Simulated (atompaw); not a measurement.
## gold (Au): PAW (atompaw) pseudisation with PBE, scalar-relativistic reference atom.

```json
{
  "Element": "gold",
  "Generator": "atompaw 4.2.0.5",
  "Type": "PAW",
  "Functional": "PBE",
  "Relativity": "scalar-relativistic",
  "Frozen core": "[Kr] 4d10 4f14",
  "Valence charge": "19",
  "Reference configuration": "5s2 5p6 5d9 6s2 6p0",
  "Partial waves": "5s (bound): rc 1.70 bohr; 6s (bound): rc 2.05 bohr; 5p (bound): rc 1.45 bohr; 6p (bound, empty): rc 1.75 bohr; 5d (bound): rc 2.05 bohr; 5d channel at 0.95 Ry: rc 2.05 bohr",
  "Local potential": "vpsmatchnc scheme with l = 3 at 1 Ry, radius 1.55 bohr",
  "Core correction": "smooth core density matched at 1.35 bohr",
  "Augmentation charge": "sinc compensation charge, radius 2.05 bohr; PAW radius 2.05 bohr; waves and projectors: custom rrkj vanderbiltortho"
}
```

All-electron outer shells of the reference configuration (PBE, scalar-relativistic, ld1.x):

| shell | level (eV) | outermost node (bohr) | outermost maximum (bohr) |
| --- | --- | --- | --- |
| 4d | -328.94 | 0.20 | 0.41 |
| 5s | -111.29 | 0.48 | 0.84 |
| 4f | -84.16 | – | 0.37 |
| 5p | -62.53 | 0.52 | 0.96 |
| 5d | -8.95 | 0.56 | 1.20 |
| 6s | -6.66 | 1.11 | 2.27 |
| 6p | -1.10 | 1.31 | 3.38 |

(1) Is a potential produced?

Results:

(1) No. atompaw 4.2.0.5 stopped with "atompaw: The overlap operator has at least one negative eigenvalue!": the overlap operator built from these waves and projectors is not positive definite.

Timing: the atompaw run behind this lasted 16 s of wall time on one thread (processor not recorded).
